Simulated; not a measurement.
Reactions of `C=[C](S)[AlH][OH]`.

Gas-phase electronic energies from the program, PBE0-D4/def2-TZVP geometries. CCSD(T)/CBS adds triple-zeta CCSD(T) − MP2 to the extrapolated MP2 energy (def2 sets, frozen cores). This one scheme is used for every species. Double bonds are as drawn, so ΔE can hold a change between cis and trans. Functionals use def2-TZVPP. B3LYP here is the variant with VWN-RPA as its local correlation; programs differ in this. Elements past krypton have def2 core potentials. For Ga, I, Se outer-core shells are correlated without core-valence functions, which leaves a few kJ/mol of doubt a bond. Scalar relativity is left out up to krypton. Each species was taken in one conformer, which may not be the lowest. Close contacts that the SMILES don't draw, and that count in the energies: Ga···S 2.69 Å in `C=C(S)[CH2][GaH2]`; Se···Al 2.72 Å in `[OH][AlH][CH2][SeH]`.

| reaction | B3LYP-D4 (kJ/mol) | ωB97M-V (kJ/mol) | B2PLYP (kJ/mol) | CCSD(T)/CBS(def2) (kJ/mol) |
| --- | --- | --- | --- | --- |
| `C=[C](S)[AlH][OH]` + `BO` → `B[O][AlH][OH]` + `C=CS` | -124 | -121 | -128 | -121 |
| `C=[C](S)[AlH][OH]` + `F/C=C\I` → `[OH][AlH]/[CH]=C/F` + `C=C(S)I` | -9 | -9 | -11 | -11 |
| `C=[C](S)[AlH][OH]` + H₂O → `[OH][AlH][OH]` + `C=CS` | -123 | -123 | -129 | -119 |
| `C=[C](S)[AlH][OH]` + `O[CH2][GaH2]` → `[OH][AlH][OH]` + `C=C(S)[CH2][GaH2]` | -222 | -225 | -225 | -233 |
| `C=[C](S)[AlH][OH]` + CH₃OH → `C=C(S)OC` + `[OH][AlH2]` | 56 | 55 | 57 | 64 |
| `C=[C](S)[AlH][OH]` + HCl → `C=C(S)Cl` + `[OH][AlH2]` | 78 | 78 | 78 | 82 |
| `C=[C](S)[AlH][OH]` + H₂ → `[OH][AlH2]` + `C=CS` | 0 | -1 | -5 | 2 |
| `C=[C](S)[AlH][OH]` + `NC[SeH]` → `[OH][AlH][CH2][SeH]` + `C=C(N)S` | -33 | -37 | -33 | -32 |
| `C=[C](S)[AlH][OH]` + `FCCl` → `[OH][AlH][CH2]F` + `C=C(S)Cl` | 44 | 44 | 45 | 46 |
| `C=[C](S)[AlH][OH]` + CH₃SH → `C[S][AlH][OH]` + `C=CS` | -90 | -91 | -92 | -92 |

Largest T1 diagnostic: 0.014, for `BO`.

Wall-clock times of runs on species here (2 to 12 atoms): PBE0-D4/def2-TZVPP single point (24 runs), 0.05 to 8.5 s each; B3LYP-D4/def2-TZVPP single point (24 runs), 0.1 to 14 s each; B97M-V/def2-TZVPP single point (21 runs), 0.15 to 15 s each; PBE0-D4/def2-TZVP relaxation (23 runs), 0.15 to 96 s each; CCSD(T)/def2-TZVPP single point (24 runs), 0.1 s to 10 min each; PBE0-D4/def2-TZVP vibrational analysis (21 runs), 0.15 s to 2.5 min each. They ran on 2 to 4 threads of various Arm Neoverse and Intel Xeon processors (where recorded). Some hosts were shared, so the times are rough. The program was a development build.
